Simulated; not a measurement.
`F[Si@H]1N[C@@H]1[SiH3]` + `NBO` → `OBN[SiH3]` + `F[SiH]1CN1`  (ligand exchange at the Si–C bond)

Isolated molecules relaxed with PBE0-D4/def2-TZVP; ΔE leaves out vibrations. CCSD(T)/CBS adds triple-zeta CCSD(T) − MP2 to the extrapolated MP2 energy (def2 sets, frozen cores). This one scheme is used for every species. Each species was taken in one conformer, which may not be the lowest.

`F[Si@H]1N[C@@H]1[SiH3]`:

Cartesian coordinates in Å:
```
F 1.684 -0.140 -2.580
Si 0.535 -0.352 -1.508
N 0.928 -1.210 -0.108
C 0.631 0.261 0.200
Si -0.918 0.690 1.139
H -0.732 -0.522 -2.237
H 0.401 -1.910 0.392
H 1.527 0.794 0.522
H -1.073 2.165 1.234
H -2.095 0.108 0.434
H -0.889 0.115 2.513
```

`NBO`:

```xyz
7

N     0.534   -0.924   -0.048
B    -0.353    0.149    0.061
O     0.126    1.422   -0.116
H     1.512   -0.801   -0.252
H     0.249   -1.878    0.070
H    -1.512   -0.055    0.307
H    -0.555    2.087   -0.021
```

`OBN[SiH3]`:

Cartesian coordinates in Å:
```
O -0.252 -1.410 -1.096
B 0.327 -0.183 -1.274
N 0.346 0.688 -0.166
Si -0.304 0.341 1.412
H -0.236 -1.957 -1.881
H 0.799 0.138 -2.331
H 0.773 1.589 -0.302
H 0.372 -0.824 2.038
H -1.762 0.069 1.356
H -0.064 1.549 2.244
```

`F[SiH]1CN1`:

```xyz
8

F    -1.010    1.014    1.669
Si    0.054    0.814    0.500
C     0.398   -0.868   -0.095
N    -0.352    0.113   -0.964
H     0.937    1.991    0.533
H     1.336   -1.224   -0.516
H    -0.195   -1.670    0.349
H    -1.169   -0.170   -1.476
```

```json
{"species": "`F[Si@H]1N[C@@H]1[SiH3]`", "CCSD(T)/CBS(def2) energy (Eh)": "-774.34297"}
{"species": "`NBO`", "CCSD(T)/CBS(def2) energy (Eh)": "-157.17416"}
{"species": "`OBN[SiH3]`", "CCSD(T)/CBS(def2) energy (Eh)": "-447.47166"}
{"species": "`F[SiH]1CN1`", "CCSD(T)/CBS(def2) energy (Eh)": "-484.06067"}
```

(1) Work out ΔE.

Largest T1 diagnostic among the species: 0.013.

Results:

(1) ΔE = (-447.47166) + (-484.06067) − (-774.34297) − (-157.17416) = -0.01520 Eh = -39.9 kJ/mol.

From PBE to PBE0 (25 % exact exchange), in def2-TZVPP and without D4, ΔE moves by −4.6 kJ/mol. In def2-TZVPP, CCSD(T) changes the Hartree–Fock value by +15.4 kJ/mol (the triples alone add +2.9 kJ/mol) and MP2 changes it by +15.0 kJ/mol.

Wall-clock times of runs on species here (7 to 11 atoms): PBE0-D4/def2-TZVPP single point (4 runs), 1.8 to 3.3 s each on 2 to 4 threads; PBE0-D4/def2-TZVP relaxation (4 runs), 14 to 37 s each on 2 to 4 threads; CCSD(T)/def2-TZVPP single point (4 runs), 18 s to 2.7 min each on 2 to 4 threads; PBE0-D4/def2-TZVP vibrational analysis (3 runs), 62 to 93 s each on 2 threads. They ran on Arm Neoverse V2 or Intel Xeon 6975P-C (where recorded). Some hosts were shared, and the program was a development build.
